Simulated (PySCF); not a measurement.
CH$_{6}$AlNO (SMILES C[O][AlH][NH2]), singlet, at a GFN2-xTB geometry (such geometries of metal compounds can be far from the true shape); B3LYP/6-31G, IEF-PCM(water) (PySCF).

This input is right and runs as meant.

Input for PySCF:
```python
from pyscf import gto, scf, dft, solvent

mol = gto.M(
    atom='''
Al    0.067651    0.000744    0.838158
H     0.176361   -1.053347    1.917491
O    -0.042740   -0.619083   -0.685586
C    -0.135613   -1.147055   -1.975269
H    -0.064157   -0.348056   -2.717488
H     0.674053   -1.860934   -2.146872
H    -1.092065   -1.660920   -2.101609
N     0.064633    1.733555    1.244128
H     0.135476    2.103227    2.181809
H    -0.005960    2.510474    0.598025
''',
    basis='6-31g',
    charge=0,
    spin=0,
    verbose=3,
)

mf = dft.RKS(mol)
mf.xc = 'b3lyp'
mf = mf.PCM()
mf.with_solvent.method = 'IEF-PCM'
mf.with_solvent.eps = 78.3553
mf.kernel()
```

It converges to -414.13088 Eh.

Edit:
```diff
 mf.with_solvent.method = 'IEF-PCM'
-mf.with_solvent.eps = 78.3553
+mf.with_solvent.eps = 1.78
 mf.kernel()
```

**Question.** What does the program do after this edit?

**Answer.** The optical dielectric constant of water was typed for the static one. The run ends without an error, but with the wrong result: -414.12611 Eh against -414.13088 Eh for the correct input (3.00 kcal/mol).

Edit:
```diff
 mf.xc = 'b3lyp'
-mf = mf.PCM()
-mf.with_solvent.method = 'IEF-PCM'
-mf.with_solvent.eps = 78.3553
+mf.PCM()
 mf.kernel()
```

**Question.** What does the program do after this edit?

**Answer.** mf.PCM() returns a new object, which wasn't kept. The run ends without an error, but with the wrong result: -414.12384 Eh against -414.13088 Eh for the correct input (4.42 kcal/mol).

Edit:
```diff
 mf = mf.PCM()
-mf.with_solvent.method = 'IEF-PCM'
+mf.with_solvent.method = 'IEFPCM-SMD'
 mf.with_solvent.eps = 78.3553
```

**Question.** What happens when this is run?

**Answer.** The model's name is misspelt. The run stops with an error: `RuntimeError: Unknown implicit solvent model: IEFPCM-SMD`.
